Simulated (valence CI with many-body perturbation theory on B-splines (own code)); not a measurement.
## Db⁹²⁺: magnetic and hyperfine properties of the levels

Computed by configuration interaction combined with many-body perturbation theory (CI+MBPT): three valence electrons over a frozen Dirac-Fock core [Ne], a basis of 11 s, 11 p, 10 d, 8 f, 5 g, 2 h functions for each j, with the one-electron correlation potential Σ1, the two-electron term Σ2, the three-electron term Σ3, Breit, model QED; selected CI, second order for the rest, scaled by the run's own slope (own B-spline code, finite nucleus).

No measured spectrum was set against this ion. As an estimate, large intervals hold to a few tenths of a per cent, small ones and those within an open d or f shell to about a per cent.

A/g_I is the dipole constant over the nuclear g factor μ/I (μ in nuclear magnetons, uniformly magnetised nucleus), B/Q the quadrupole constant per barn. Both hold the static response of the core; the bare values leave it out. Large factors of s and p1/2 electrons are usually good to 5 to 10 %; those of open d and f shells near neutrality can be off by tens of per cent, and small factors of p3/2, d and f electrons come from cancelling terms and can be off by a factor of two or in sign, in half-filled shells by more. B is blank for J = 1/2, where it vanishes, and for nearly pure S terms. Energies count from the lowest level.

Levels are named by their leading jj configuration (3d3/2^4 stands for four electrons in 3d with j = 3/2), which in mixed levels can hold well under half, so a name can repeat and another be missing. Letters in brackets count levels of one name in rising energy.

```csv
Level,E (× 10³ cm⁻¹),g,A/g_I (MHz),A/g_I bare,B/Q (MHz/b),B/Q bare
(3s^2 3p1/2) J=1/2,0.00,0.621,1.69e+07,1.66e+07,,
(3s 3p1/2^2) J=1/2,2453.7,1.992,4.23e+07,4.16e+07,,
(3s^2 3p3/2) J=3/2,17010,1.304,774000,767000,1710000,1700000
(3s 3p1/2 3p3/2) J=3/2 [a],19038,1.570,7490000,7370000,1420000,1400000
(3s 3p1/2 3p3/2) J=5/2,19279,1.303,1.23e+07,1.21e+07,1590000,1570000
(3s 3p1/2 3p3/2) J=3/2 [b],19452,0.959,2160000,2140000,547000,545000
(3s 3p1/2 3p3/2) J=1/2,19663,1.296,-1.85e+07,-1.81e+07,,
(3s^2 3d3/2) J=3/2,20066,0.843,-35600,-13000,521000,522000
(3s 3p1/2 3d3/2) J=3/2 [a],21664,0.581,-2940000,-2870000,389000,393000
(3s 3p1/2 3d3/2) J=5/2,21924,0.985,1.21e+07,1.19e+07,251000,258000
(3p1/2^2 3p3/2) J=3/2,21957,1.164,3810000,3760000,1120000,1110000
(3s 3p1/2 3d3/2) J=1/2,22303,0.413,-1.91e+07,-1.87e+07,,
(3s 3p1/2 3d3/2) J=3/2 [b],22497,1.248,8300000,8170000,607000,604000
(3s^2 3d5/2) J=5/2,23152,1.173,204000,212000,325000,327000
(3p1/2^2 3d3/2) J=3/2,24608,0.767,422000,429000,313000,320000
(3s 3p1/2 3d5/2) J=5/2 [a],25226,1.336,3680000,3630000,304000,306000
(3s 3p1/2 3d5/2) J=7/2,25431,1.209,8570000,8440000,206000,209000
(3s 3p1/2 3d5/2) J=5/2 [b],25564,1.018,6130,25300,280000,282000
(3s 3p1/2 3d5/2) J=3/2,25596,1.113,-1.15e+07,-1.13e+07,172000,173000
(3p1/2^2 3d5/2) J=5/2,28130,1.174,134000,154000,276000,278000
(3s 3p3/2^2) J=5/2,36187,1.429,9100000,8950000,133000,131000
(3s 3p3/2^2) J=1/2,36670,1.941,4.24e+07,4.17e+07,,
(3s 3p3/2^2) J=3/2,36760,1.174,-7570000,-7430000,-111000,-110000
(3s 3p3/2 3d3/2) J=5/2 [a],38689,1.191,6810000,6710000,121000,120000
(3p1/2 3p3/2^2) J=3/2,38834,1.400,3300000,3250000,-133000,-134000
(3s 3p3/2 3d3/2) J=1/2 [a],38954,2.127,2.62e+07,2.58e+07,,
(3s 3p3/2 3d3/2) J=3/2 [a],38987,1.227,-1450000,-1420000,112000,108000
(3s 3p3/2 3d3/2) J=7/2,39042,1.180,6540000,6450000,2000000,1990000
(3p1/2 3p3/2^2) J=1/2,39076,0.608,6740000,6650000,,
(3s 3p3/2 3d3/2) J=5/2 [b],39117,1.103,754000,757000,1040000,1030000
(3s 3p3/2 3d3/2) J=3/2 [b],39455,1.013,2360000,2330000,-814000,-805000
(3s 3p3/2 3d3/2) J=5/2 [c],39590,1.002,-92700,-75300,646000,647000
(3s 3p3/2 3d3/2) J=1/2 [b],39710,0.613,1.27e+07,1.25e+07,,
(3p1/2 3p3/2 3d3/2) J=5/2 [a],41223,0.942,4320000,4260000,-114000,-111000
(3p1/2 3p3/2 3d3/2) J=3/2 [a],41348,0.854,2380000,2350000,-938000,-928000
(3p1/2 3p3/2 3d3/2) J=1/2 [a],41395,0.163,8550000,8420000,,
(3p1/2 3p3/2 3d3/2) J=7/2,41457,0.984,2890000,2850000,1980000,1970000
(3s 3d3/2^2) J=3/2,41674,0.799,-5170000,-5060000,84400,82400
(3p1/2 3p3/2 3d3/2) J=5/2 [b],41725,1.073,1210000,1200000,1180000,1180000
(3p1/2 3p3/2 3d3/2) J=1/2 [b],41779,1.718,1.42e+07,1.40e+07,,
```

Timing: the run behind this took 81 s of wall time on one thread of Intel Xeon Platinum 8559C (Emerald Rapids). The host was shared, so the time is rough.
